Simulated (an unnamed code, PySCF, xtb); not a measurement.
Gas-phase reaction R1 → P1, each structure at its B3LYP-D3(BJ)/def2-TZVP stationary point, reached from a drawn start; harmonic modes at that level show minima.
R1, ClH7OSiSn (SMILES Cl.[SiH3][O][SnH3]) (charge 0, multiplicity 1, Z-matrix in Å and degrees):
```
O
Si 1 1.6461
H 2 1.4786 1 107.96
H 2 1.4840 3 109.72 1 120.68
H 2 1.4840 3 109.72 4 118.64
Sn 1 2.0045 2 133.42 3 -179.86
H 6 1.7003 1 104.42 2 119.67
H 6 1.7003 7 114.56 1 -113.58
H 6 1.7076 7 113.66 8 -132.99
H 1 1.7459 2 120.16 3 0.02
Cl 10 1.3140 1 168.48 2 -179.90
```
P1, ClH7OSiSn (SMILES [OH][SnH3].[SiH3]Cl) (charge 0, multiplicity 1):
```csv
atom,x (Å),y (Å),z (Å)
Si,-1.9184,-0.5864,-0.7657
Cl,-0.4455,-1.8519,-1.5153
H,-3.1891,-1.3338,-0.8755
H,-1.9714,0.6321,-1.5871
H,-1.6324,-0.3051,0.6511
O,0.7358,1.0558,-0.5147
Sn,1.6920,0.5522,1.1571
H,0.9831,0.4931,-1.2565
H,3.3600,0.4246,0.7943
H,1.0543,-0.9331,1.7157
H,1.3316,1.8526,2.1968
```

P less R. No zero-point or thermal terms; no spin–orbit coupling. One arrangement of each flexible species, with no search for the lowest. No counterpoise correction.

Correlated levels freeze the cores. In cc and def2 sets filled d and f shells under p-block atoms count as core.

Run with the unnamed code; PySCF for the D3/D4 terms; xtb for the GFN methods. All values are computed, each at the level named. Elements past Kr take the def2 small-core potentials, without spin–orbit coupling.

**Question.** One of these levels gives 162.8 meV for the reaction energy. Which one is it?
A) PBE-D4/def2-TZVPPD
B) MP2/def2-QZVPPD
C) r2SCAN/def2-TZVPPD
D) GFN2-xTB

**Answer.** A, PBE-D4/def2-TZVPPD. The others give 283.5 (GFN2-xTB), 212.0 (r2SCAN/def2-TZVPPD), 253.7 (MP2/def2-QZVPPD)
